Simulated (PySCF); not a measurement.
**Spinor energies of Cf⁷⁸⁺ (californium, charge +78)**

Start: [Ar] 3d2; 3d3/2 filled at m_j = +1/2, +3/2. Calculated with PySCF 2.14 in an even-tempered Gaussian basis (15 s from 31 bohr⁻², ratio 2.8; 13 p from 41 bohr⁻², ratio 2.8; 8 d from 41 bohr⁻², ratio 2.8; 3 f from 130 bohr⁻², ratio 3): generalised Hartree-Fock with the X2C-1e Hamiltonian and a Gaussian nucleus; one run each with spin-orbit coupling (SO) switched off, then screened by Boettger's factors.

```csv
spinor shell,electrons,"ε, spin-free (eV)","ε, screened SO (eV)",weight of nominal j (screened SO),"rms radius, screened SO (bohr)"
1s1/2,2,-142659.6,-142536.9,1.000,0.0138
2s1/2,2,-32830.0,-32787.7,1.000,0.0557
2p1/2,2,-27961.7,-31949.1,1.000,0.0463
2p3/2,4,-27961.7,-26604.3,1.000,0.0564
3s1/2,2,-12697.6,-12684.3,1.000,0.138
3p1/2,2,-11296.7,-12354.5,1.000,0.130
3p3/2,4,-11296.7,-10923.0,1.000,0.148
3d3/2,2,-10394.2,-10555.5,1.000,0.125
```

| quantity | spin-free | screened SO |
| --- | --- | --- |
| E (hartree) | -25470.42354 | -25609.44511 |
| M_J | 2 | 2 |
| ⟨J²⟩ | 8.000 | 6.002 |
| ⟨L²⟩ | 12.000 | 10.149 |
| ⟨S²⟩ | 2.000 | 1.673 |

Each row is a mean over spinors that exchange with the open shell spreads, by up to 50.933 eV (3p1/2).

Breit and QED terms are absent; they matter most for the inner s and p1/2 levels.

Densities and radii are taken from the X2C orbitals without a picture-change correction, which distorts them close to the nucleus.

Without spin-orbit coupling the j labels of p, d and f shells carry no meaning; the spin-free column gives the mean over the occupied spinors of each nl shell, and its ⟨J²⟩ belongs to a mixture of degenerate components.

Timing: of two timed runs behind this, the shorter took 8 s of wall time and the longer 17 s, on one thread of Arm Neoverse N1. The hosts were shared, so the times are rough. Work shared with other runs, such as the integrals, isn't counted.
